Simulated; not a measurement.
A set of 12 reactions (β-hydride elimination), with CCSD(T)/CBS values in kJ/mol:

| reaction | ΔE |
| --- | --- |
| `CN[Si](N)(F)F` → `N[SiH](F)F` + `C=N` | 203.5 |
| `C[CH](C)[GaH][CH](C)C` → `C[CH](C)[GaH2]` + `C=CC` | 115.3 |
| `CN(C)BF` → `BF` + `C=NC` | 260.7 |
| `C[CH2][Ge][O]C` → `C[CH2][GeH]` + `C=O` | 210.2 |
| `CC(C)[O][Ge][OH]` → `[OH][GeH]` + `CC(C)=O` | 184.6 |
| `COB(Cl)Cl` → `ClBCl` + `C=O` | 239.8 |
| `C[O][Ge]([CH3])([NH2])[Cl]` → `[CH3][GeH]([NH2])[Cl]` + `C=O` | 153.5 |
| `COBCCl` → `BCCl` + `C=O` | 261.8 |
| `C[O][Ga]([CH3])[NH2]` → `[CH3][GaH][NH2]` + `C=O` | 167.0 |
| `CO[Si]N` → `N[SiH]` + `C=O` | 246.1 |
| `C[CH2][Al]([OH])[OH]` → `[OH][AlH][OH]` + `C=C` | 134.7 |
| `CO[Si](C)(N)O` → `C[SiH](N)O` + `C=O` | 226.1 |

Calculated with an electronic-structure code (gas phase, PBE0-D4/def2-TZVP geometries, no zero-point term in ΔE). CCSD(T)/CBS is the MP2 limit (def2-TZVPP, def2-QZVPP) plus CCSD(T) − MP2 in def2-TZVPP, frozen cores. This one scheme is used for every species. DFT in def2-TZVPP. B3LYP here is the variant with VWN-RPA as its local correlation; programs differ in this. For Ga, Ge outer-core shells are correlated without core-valence functions, which leaves a few kJ/mol of doubt a bond. Scalar relativity is left out up to krypton. Each species was taken in one conformer, which may not be the lowest.

Q: Give the mean, mean absolute and largest difference (level minus CCSD(T)/CBS, kJ/mol) for: PBE-D4, r2SCAN-D4, B3LYP-D4, ωB97X-V, ωB97M-V, PBE, r2SCAN, B3LYP, HF/def2-TZVPP, CCSD/def2-TZVPP, HF/def2-QZVPP, MP2/def2-QZVPP, SCS-MP2/def2-QZVPP, CCSD/CBS(def2). (Best estimate.)

A: The calculation gave: 
| level | mean | mean absolute | largest |
| --- | --- | --- | --- |
| PBE-D4 | -2.3 | 5.2 | -11.6 |
| r2SCAN-D4 | 6.0 | 7.1 | 11.6 |
| B3LYP-D4 | -7.7 | 7.7 | -14.7 |
| ωB97X-V | 2.6 | 3.5 | 10.1 |
| ωB97M-V | 0.0 | 3.7 | -7.1 |
| PBE | -11.5 | 11.9 | -24.0 |
| r2SCAN | 3.3 | 5.7 | 9.3 |
| B3LYP | -22.2 | 22.2 | -36.1 |
| HF/def2-TZVPP | -31.1 | 31.1 | -51.1 |
| CCSD/def2-TZVPP | -6.3 | 6.3 | -11.3 |
| HF/def2-QZVPP | -31.3 | 31.3 | -52.7 |
| MP2/def2-QZVPP | 8.9 | 8.9 | 11.8 |
| SCS-MP2/def2-QZVPP | -4.9 | 4.9 | -7.8 |
| CCSD/CBS(def2) | -1.2 | 1.6 | -4.1 |

The largest T1 diagnostic in the set is 0.016, for `[OH][GeH]` (customary mark 0.02).

CCSD(T)/CBS is a level of theory with its own doubt, and the functionals carry their triple-zeta basis error, so these figures describe this set and don't rank the functionals.

Wall-clock times of runs on species here (4 to 22 atoms): PBE0-D4/def2-TZVPP single point (30 runs), 0.3 to 13 s each on 2 to 5 threads, plus one NVIDIA H100 GPU for 6 of the runs; B97M-V/def2-TZVPP single point (25 runs), 1.1 to 15 s each on 2 to 5 threads, plus one NVIDIA H100 GPU for 3 of the runs; CCSD(T)/def2-QZVPP single point (9 runs), 2 to 30 s each on 2 to 4 threads, plus one NVIDIA H100 GPU for 4 of the runs; PBE0-D4/def2-TZVP vibrational analysis (24 runs), 2.1 s to 3.2 min each on 2 to 4 threads, plus one NVIDIA H100 GPU for 2 of the runs. They ran on various AMD EPYC, Arm Neoverse and Intel Xeon processors (where recorded). Some hosts and some GPUs were shared, and the program was a development build.
